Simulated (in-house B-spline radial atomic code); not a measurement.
Ionising Mt⁸⁺ with different functionals

Computed with an all-electron radial atomic-structure program (B-spline basis): scalar-relativistic (spin-free X2C) Hamiltonian, Fermi nucleus of rms radius 6.01962 fm, spin-polarised at highest spin, spherical fractional occupations for the functionals, and exact exchange of hybrids averaged over the configuration. The ionisation energy is the difference of two self-consistent energies, [Rn] 5f14 6d1 → [Rn] 5f14, without Breit or QED terms; ε is the level of the shell that loses the electron (its least bound occupied spin orbital). There is no spin-orbit coupling in this Hamiltonian.

```csv
method,rung,ΔSCF (eV),-ε(6d) (eV)
PBE0,global hybrid,108.03,102.76
B3LYP,global hybrid,108.25,102.53
TPSSh,global hybrid,?,?
M06-2X,global hybrid,108.29,105.15
BHandHLYP,global hybrid,108.08,104.59
r2SCAN0,global hybrid,107.69,102.60
B97-1,global hybrid,107.87,102.25
HSE06,range-separated hybrid,107.99,102.29
wB97X,range-separated hybrid,107.43,104.90
CAM-B3LYP,range-separated hybrid,?,?
LC-wPBE,range-separated hybrid,108.02,105.75
```

(1) What does CAM-B3LYP give?

(2) What does TPSSh give?

(3) Among the functionals, which spreads more, the ΔSCF values or the orbital energies?

(4) How do they compare with the NIST value?

## Answers

(1) ΔSCF 108.26 eV, and -ε(6d) = 104.43 eV.

(2) ΔSCF 107.80 eV, and -ε(6d) = 101.43 eV.

(3) The orbital energies: ΔSCF values span about 0.86 eV and the orbital energies 4.32 eV; here energy differences depend much less on the functional than eigenvalues do.

(4) NIST lists 109 eV ± 2.2 (tabulated theory, ground level to ground level). Errors run from -1.57 to -0.71 eV; all lie within about twice that uncertainty, so the table can't rank the methods.

Run times: 11 timed runs behind this needed 0.94 to 3.8 s of wall time each (median 1.7 s), on one thread (processor not recorded).
